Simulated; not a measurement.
A series at Sc: from `[CH3][Sc]([CH3])[CH3]`, ligands are replaced one by one, each step taking up H₂O and setting free CH₄; n counts the steps. PBE0-D4/def2-TZVP geometries. Each molecule was computed in one conformer, which needn't be the lowest.

| n | molecule | HOMO energy, ωB97M-V/def2-TZVPP (eV) |
| --- | --- | --- |
| 0 | `[CH3][Sc]([CH3])[CH3]` | ? |
| 1 | `[CH3][Sc]([CH3])[OH]` | -8.87 |
| 2 | `[CH3][Sc]([OH])[OH]` | -8.94 |
| 3 | `[OH][Sc]([OH])[OH]` | -10.62 |

Task: By hand: fit a straight line y = ȳ + b (n − n̄) to the 3 given rows and predict n = 0.

Result: n̄ = 2.000, ȳ = -9.477; Σ(n − n̄)(y − ȳ) = -1.750, Σ(n − n̄)² = 2.000, so b = -0.875 eV a step. Prediction: -9.477 + (-0.875) × (-2.000) = -7.73 eV.

Task: By hand: compare with the computed value, -9.03 eV, and give the steps along the whole series.

Result: The line misses by -1.30 eV (computed minus predicted). Steps: 0.16, -0.07, -1.68 eV.

The steps change sign along the series, so a line is a poor guide. The highest orbital can change its character along such a series. The miss is 74.3 % of the series' range.

Wall-clock times of runs on species here (7 to 13 atoms): PBE0-D4/def2-TZVPP single point (4 runs), 2.6 to 3.6 s each; PBE0-D4/def2-TZVP vibrational analysis (4 runs), 69 s to 3.1 min each. They ran on 4 threads of various Arm Neoverse and Intel Xeon processors (where recorded). Some hosts were shared with other jobs. The program was a development build.
